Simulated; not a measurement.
The numbers below are computed, except where a source is named.
The thallium ion Tl3+, 78 electrons, occupied as [Kr] 4d10 4f14 5s1.5 5p6 5d10 6s0.5 (fractional occupations, a model configuration). Level of theory: scalar-relativistic Kohn-Sham, MS2 meta-GGA, spin-polarised, spherical densities, finite nucleus; open shells are filled with parallel spins first (spin-orbit coupling, left out, can overturn this in heavy ions); meta-GGA in the generalised Kohn-Sham scheme; Fermi nuclear charge, rms radius 5.4759 fm (a radial shooting solver on a logarithmic mesh with Libxc functionals).

Radial electron density D(r) = 4 pi r^2 rho(r):

r (bohr),D(r) (e/bohr),spin D(r)
0.001123,13.81,0.00556
0.001297,16.94,0.00678
0.00151,20.91,0.00831
0.001744,25.39,0.0100
0.00203,30.96,0.0121
0.002345,37.10,0.0143
0.00273,44.51,0.0169
0.003153,52.39,0.0195
0.00367,61.50,0.0224
0.004239,70.69,0.0250
0.004895,80.11,0.0272
0.005699,89.83,0.0289
0.006581,98.25,0.0296
0.007662,105.6,0.0288
0.008849,110.5,0.0264
0.0103,112.9,0.0219
0.0119,112.4,0.0162
0.01385,109.4,0.00945
0.01599,105.2,0.00378
0.01862,101.2,0.000744
0.0215,100.0,0.00299
0.02503,103.5,0.0126
0.02891,112.1,0.0285
0.03339,125.0,0.0480
0.03887,139.7,0.0657
0.04489,150.2,0.0714
0.05226,152.9,0.0593
0.06036,146.1,0.0334
0.07026,132.9,0.00642
0.08115,122.1,0.00369
0.09447,120.0,0.0403
0.1091,128.2,0.0999
0.127,140.0,0.143
0.1467,142.3,0.122
0.1694,129.3,0.0466
0.1972,104.4,-0.00959
0.2278,84.80,0.0423
0.2651,80.03,0.192
0.3062,88.01,0.289
0.3565,95.10,0.217
0.4117,89.11,0.0441
0.4793,69.86,-0.00246
0.5535,49.04,0.232
0.6444,33.61,0.640
0.7442,26.78,0.903
0.8663,23.91,0.874
1,21.31,0.631
1.155,17.33,0.373
1.345,12.32,0.253
1.553,7.996,0.276
1.808,4.568,0.329
2.089,2.432,0.323
2.431,1.111,0.246
2.808,0.4632,0.151
3.269,0.1555,0.0700
3.775,0.04555,0.0261
4.395,0.009718,0.00674
5.076,0.001697,0.00134
5.909,0.0001891,0.000164

D(r) has 4 maxima, at r = 0.0108, 0.0502, 0.140, 0.362 bohr, and minima at 0.0210, 0.0900, 0.255 bohr, inside which lie 1.88, 11.01, 29.97 electrons.

Cost: the calculation behind this took 0.25 s (wall time) on one thread (processor not recorded).
